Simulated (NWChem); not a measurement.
```tsv
	SMILES	formula	geometry optimised at
A	C#CCS	C3H4S	B3LYP/6-31G* (spherical d)
B	C1CCN1	C3H7N	PBE0/def2-SVP
C	[Ge]([O]C)[SH]	CH4GeOS, singlet	PBE-D3(BJ)/def2-SVP
D	[SH][Ga]([Cl])[SH]	GaH2S2Cl	PBE0/def2-SVP
```

Task: Rank by dipole moment, lowest first, as NWChem gives it at TPSS/aug-cc-pVDZ. Flexible species stand in one conformer each, which need not be the lowest.

Result: B (1.16 D), A (1.53 D), C (2.04 D), D (2.47 D)
